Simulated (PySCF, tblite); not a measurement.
Isomers of C3H13NSSi2. Method: GFN2-xTB as coded in tblite; computed harmonic values from a numerical Hessian at the method's own geometry, unscaled. Against measured fundamentals such values can be off by several per cent, at times by over 20. Modes of hydrogen on silicon and sulfur can be 10 to 20 % off. One conformer each.

Electronic energies: PBE0/pcSseg-1 single points on the GFN2-xTB geometries (PySCF, gas phase).

```
                  SMILES  electronic energy, lowest = 0 (kcal/mol)
     CCN[Si@H]([SiH3])SC                                      38.0
      CN[SiH2]S[SiH](C)C                                       0.0
C[C@@H](C[SiH3])N[SiH2]S                                      34.3
     CC(C)S[SiH2]N[SiH3]                                      20.7
 CN[SiH2]S[C@H](C)[SiH3]                                      43.4
       CCCS[SiH2]N[SiH3]                                      21.2
```

Q: How do GFN2-xTB zero-point energies change the relative energies?

A: 
```
                  SMILES  ZPE (kcal/mol)  of it from modes above 1550 cm⁻¹  electronic (kcal/mol)  with ZPE, lowest = 0 (kcal/mol)  lowest mode (cm⁻¹)  rings
      CN[SiH2]S[SiH](C)C            96.8                              53.6                    0.0                              0.0                  22      0
     CC(C)S[SiH2]N[SiH3]            94.6                              51.3                   20.7                             18.6                  21      0
       CCCS[SiH2]N[SiH3]            94.8                              51.2                   21.2                             19.2                  24      0
C[C@@H](C[SiH3])N[SiH2]S            93.2                              50.3                   34.3                             30.7                  40      0
     CCN[Si@H]([SiH3])SC            95.4                              51.8                   38.0                             36.6                 11i      0
 CN[SiH2]S[C@H](C)[SiH3]            94.3                              50.9                   43.4                             40.9                  29      0
```

The zero-point energies span 3.6 kcal/mol, from `C[C@@H](C[SiH3])N[SiH2]S` to `CN[SiH2]S[SiH](C)C`. Slightly imaginary modes are left out of the zero-point energy: `CCN[Si@H]([SiH3])SC` 10.6i cm⁻¹. The order is unchanged.

Q: And how do the electronic energies of GFN2-xTB itself compare?

A: `CN[SiH2]S[SiH](C)C` 13.3; `CC(C)S[SiH2]N[SiH3]` 0.0; `CCCS[SiH2]N[SiH3]` 1.1; `C[C@@H](C[SiH3])N[SiH2]S` 15.3; `CCN[Si@H]([SiH3])SC` 30.1; `CN[SiH2]S[C@H](C)[SiH3]` 25.6 kcal/mol, lowest = 0. Against the energies above, taken from the same isomer `CN[SiH2]S[SiH](C)C`, the largest difference is 34.0 kcal/mol.

Wall-clock times with 20 atoms in the input: PBE0/pcSseg-1 NMR shielding in PySCF (6 runs), 34 to 91 s each. They ran on one thread of various Arm Neoverse and Intel Xeon processors. The hosts were shared with other jobs.
